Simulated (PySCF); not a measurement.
Harmonic spectrum computed at PBE0 in the def2-SVPD basis family (core potentials from Rb on, PySCF, no spin–orbit coupling):

```tsv
ω (cm⁻¹)	IR (km/mol, summed over degenerate members)	degeneracy
134	4.9	2
142	7.0	1
381	1.2	1
388	124	2
```

**Question.** Which molecule gave it? In each, all ligands are bound to the one heavy central atom.
A. AtS₃⁻ (singlet)
B. AsS₃⁻ (singlet)
C. TeS₃⁻ (doublet)
D. BiS₃⁻ (singlet)
E. SbS₃⁻ (singlet)

**Answer.** C. It has C3v symmetry with Te–S 2.315 Å (×3).

Time and hardware: 5 timed runs behind this (inputs of 4 atoms) needed 16 to 63 s of wall time each (median 38 s), on 2 to 4 threads of Arm Neoverse N1 or Arm Neoverse V2 (where recorded). Some hosts were shared with other jobs.
